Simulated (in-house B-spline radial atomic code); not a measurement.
Successive ionisation energies of oganesson; each step leads to the configuration of the next row (after the last: [Rn] 5f14 6d6 7s2). Dirac energy differences include first-order Breit, QED and recoil terms. NIST's values go from ground level to ground level; the uncertainty of those that are theory runs from under 0.1 % in few-electron ions to several per cent in heavy many-electron ones. Computed with a B-spline radial code for spherical atoms: Dirac-Hartree-Fock, average of the configuration, finite nuclei.

For ions that NIST doesn't list, the configuration is carried over from the isoelectronic series.

```
 ion           configuration  ionisation energy (eV)  highest orbital  largest mean radius (bohr)
Og5+  [Rn] 5f14 6d10 7s2 7p1                   57.21            7p3/2                      2.3312
Og6+      [Rn] 5f14 6d10 7s2                   91.92            7s1/2                      1.6846
Og7+      [Rn] 5f14 6d10 7s1                  120.58            7s1/2                       1.655
Og8+       [Rn] 5f14 6d9 7s1                       -            7s1/2                      1.6199
Og9+       [Rn] 5f14 6d7 7s2                  157.90            7s1/2                      1.5812
```

(1) Where is the largest jump?

Results:

(1) From Og5+ to Og6+, by a factor of 1.61 (57.214 to 91.919 eV); the highest orbital goes from 7p3/2 to 7s1/2.

Timing: 6 timed runs behind this took 1.8 to 2.1 s of wall time each (median 1.9 s), on one thread (processor not recorded).
